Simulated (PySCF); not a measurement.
## Dipole response of Rn⁺ (radon, charge +1)

[Xe] 4f14 5d10 6s2 6p5, 2P determinant. Computed with PySCF 2.14 in aug-cc-pVQZ-DK3 (10s9p7d4f2g, 118 functions), with the spin-free X2C one-electron Hamiltonian (Gaussian nucleus). Coupled (time-dependent) response in atomic units; α is the mean over directions.

```json
{"method": "UHF", "mean α (bohr³)": "21.57", "α xx, yy, zz": "20.46, 22.13, 22.13", "C₆ (like pair)": "216.6", "S(−4)": "69.87"}
```

S(−4) is the Cauchy moment in α(ω) = α(0) + S(−4) ω² + …

Spin-orbit coupling is absent.

α(iu) at UHF:

```csv
u (hartree),α(iu) (bohr³)
0,21.57
0.0500,21.40
0.100,20.90
0.200,19.15
0.300,16.90
0.500,12.55
0.750,8.669
1.00,6.271
1.50,3.762
2.00,2.564
3.00,1.457
5.00,0.6692
```

A single London oscillator, α(iu) = α/(1 + u²/ω²), gives C₆ = (3/4) ω α². Matching the computed C₆ needs ω = 4 × 216.6 / (3 × 21.57²) = 0.621 hartree.

For an ion, C₆ is the dispersion term alone; charge-induced terms of lower order in 1/R come first.

The components differ because the open shell of this determinant is not spherical; for a pure term their mean is the scalar polarisability.

Spin-orbit coupling, absent here, splits the open shell strongly.
